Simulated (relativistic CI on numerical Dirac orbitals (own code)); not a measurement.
## What each ingredient does to the levels of Po24+

Base calculation: Dirac-Coulomb-Breit CI, KLI orbitals optimised for each configuration, QED by a radiative potential, unscaled Slater integrals.

CI space (outside the closed core [Kr]): 4d10 4f14, 4d10 4f13 5s, 4d10 4f12 5s2, 4d10 4f13 5p, 4d10 4f12 5s 5p, 4d10 4f12 5p2, 4d10 4f12 5s 5d, 4d10 4f13 5d, 4d10 4f12 5p 5d, 4d9 4f13 5s2, 4d10 4f13 5f, 4d9 4f14 5s, 4d10 4f13 6s, 4d10 4f12 5d2, 4d9 4f13 5s 5p, 4d10 4f13 6p. Levels of other configurations are missing.

The lowest level and the first level of each name with at least 55 % of one term (blank where a level has no safe partner in the second run):

```tsv
Level	Base (cm⁻¹)	Shift (cm⁻¹)
4d10 4f14 1S_0	0	0
4d10 4f13 5s 3F°_4	512029	+9973
4d10 4f13 5s 3F°_2	561211	+9973
4d10 4f13 5p 3D_3	935396	+11931
4d10 4f13 5p 3G_3	986444	+11932
4d10 4f12 5s2 3H_6	1071599	+18069
4d10 4f12 5s2 3F_4	1083769	+18069
4d10 4f12 5s2 3H_5	1117721	+18069
4d10 4f12 5s2 3F_3	1133574	+18070
4d10 4f12 5s2 3P_0	1172956	+18072
4d10 4f12 5s2 1I_6	1178634	+18071
4d10 4f12 5s2 3P_1	1190132	+18072
4d10 4f13 5p 3G_5	1251674	+11933
4d10 4f13 5p 3F_4	1272926	+11934
```

At this charge transitions that keep the count of f electrons are usually good to a few per cent. Terms inside the open d or f shell come out too wide with unscaled integrals, by 10 to 20 % near the neutral atom and by less at high charge. Levels that differ in their count of f electrons can be misplaced by several ten thousand cm⁻¹, since the correlation energy of f electrons is missing or only estimated; rates across such gaps can be off by orders of magnitude.

(1) One thing was changed in a second run, which moved the levels as shown. Which?
A. Breit term removed
B. QED terms removed
C. one mean potential for all configurations
D. configuration mixing switched off
E. only the first 3 configurations
F. P86 correlation estimate

Answers

(1) F. P86 correlation estimate. A correlation estimate moves all levels of a configuration together before mixing; mixed levels move by a weighted share.

LS names give the leading component of a level, which can be under half, so a name can repeat, a term be missing and a line seem to break the LS rules.

Cost: of two timed runs behind this, the shorter needed 1.4 s of wall time and the longer 1.6 s, on one thread (processor not recorded).
